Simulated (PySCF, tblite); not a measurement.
Isomers of C4H6F3OP, one GFN2-xTB conformer each. Single-point energies are computed at PBE0/pcSseg-1 (PySCF, gas phase, no added dispersion term), electronic only.

```
            SMILES  GFN2-xTB relative energy (kcal/mol)
CC(=O)P(C)C(F)(F)F                                 28.9
O=P1(C(F)(F)F)CCC1                                  0.0
```

Conformers: `[CH3:1][C:2](=[O:3])[P:4]([CH3:5])[C:6]([F:7])([F:8])[F:9]` with C1–C2–P4–C5 156°; `[O:1]=[P:2]1([C:3]([F:4])([F:5])[F:6])[CH2:7][CH2:8][CH2:9]1` with O1–P2–C7–C8 -139°, P2–C7–C8–C9 15°, C7–C8–C9–P2 -15°, O1–P2–C9–C8 139°.

Task: What does PBE0/pcSseg-1 give for the same structures?

Result: 
| SMILES | PBE0/pcSseg-1 E (Eh) | PBE0/pcSseg-1 (kcal/mol) | GFN2-xTB (kcal/mol) | point group |
| --- | --- | --- | --- | --- |
| O=P1(C(F)(F)F)CCC1 | -871.41268 | 0.0 | 0.0 | Cs |
| CC(=O)P(C)C(F)(F)F | -871.40757 | 3.2 | 28.9 | C1 |

Both levels put the same isomer lowest. As drawn, the lower has a four-membered ring and a P=O bond, which the higher lacks; the higher has a C=O bond, which the lower lacks.

Task: Which frontier levels, dipoles and rotational constants go with these structures?

Result: 
| SMILES | HOMO (eV, PBE0/pcSseg-1) | LUMO (eV) | dipole (D) | A, B, C (MHz) |
| --- | --- | --- | --- | --- |
| O=P1(C(F)(F)F)CCC1 | -8.32 | 0.48 | 4.35 | 2025, 1251, 1068 |
| CC(=O)P(C)C(F)(F)F | -7.26 | -1.32 | 0.74 | 1932, 1213, 944.8 |

Task: What happens when harmonic zero-point energies from GFN2-xTB frequencies are added?

Result: 
```
            SMILES  ZPE (kcal/mol)  electronic (kcal/mol)  with ZPE (kcal/mol)
O=P1(C(F)(F)F)CCC1            62.5                    0.0                  0.0
CC(=O)P(C)C(F)(F)F            60.3                    3.2                  1.0
```

The zero-point energies span 2.2 kcal/mol. The order is unchanged.

Wall-clock times with 15 atoms in the input, where recorded: PBE0/pcSseg-1 NMR shielding in PySCF (2 runs), 61 to 85 s each. They ran on one thread of Arm Neoverse N1 (where recorded). The times give a sense of scale. Some hosts were shared with other jobs, which can slow a run.
